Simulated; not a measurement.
Mt I, configuration [Rn] 5f14 6d7 7s2 (a chosen configuration; the ground configuration is not known). Method: Dirac Kohn-Sham, PBEsol, spin-unpolarised, spherical densities, point nucleus; open shells fill j = l - 1/2 first; computed with a radial shooting solver on a logarithmic mesh with Libxc functionals. Some entries of the table are withheld. Estimate them.

orbital,occ.,eigenvalue (Ry),<r^2> (bohr^2)
1s1/2,2,-13147.42,0.0001531
2s1/2,2,(1),0.002191
2p1/2,2,-2551.075,0.001439
2p3/2,4,-1865.150,0.002592
3s1/2,2,-699.8409,0.01445
3p1/2,2,-662.1805,0.01274
3p3/2,4,-497.2906,0.01874
3d3/2,4,-443.6162,0.01376
3d5/2,6,-414.6211,0.01528
4s1/2,2,-196.2399,0.06523
4p1/2,2,-178.6704,0.06381
4p3/2,4,-132.2170,0.08830
4d3/2,4,-106.3504,0.08426
4d5/2,6,-98.67404,0.09131
4f5/2,6,-64.65480,0.07909
4f7/2,8,-62.42304,0.08221
5s1/2,2,(2),0.2555
5p1/2,2,-41.53829,0.2679
5p3/2,4,-28.53660,0.3690
5d3/2,4,-17.92719,0.4234
5d5/2,6,-16.07027,0.4607
6s1/2,2,-8.20979,1.113
6p1/2,2,-5.65192,1.309
5f5/2,6,-3.77063,0.6926
5f7/2,8,-3.40983,0.7295
6p3/2,4,-3.18156,1.991
7s1/2,2,-0.59763,8.198
6d3/2,4,-0.51733,4.258
6d5/2,3,-0.35737,5.210

Answer. 
(1) 2s1/2 eigenvalue (Ry): -2635.969
(2) 5s1/2 eigenvalue (Ry): -49.11360

Run time: the calculation behind this needed 0.32 s (wall time) on one thread (processor not recorded).
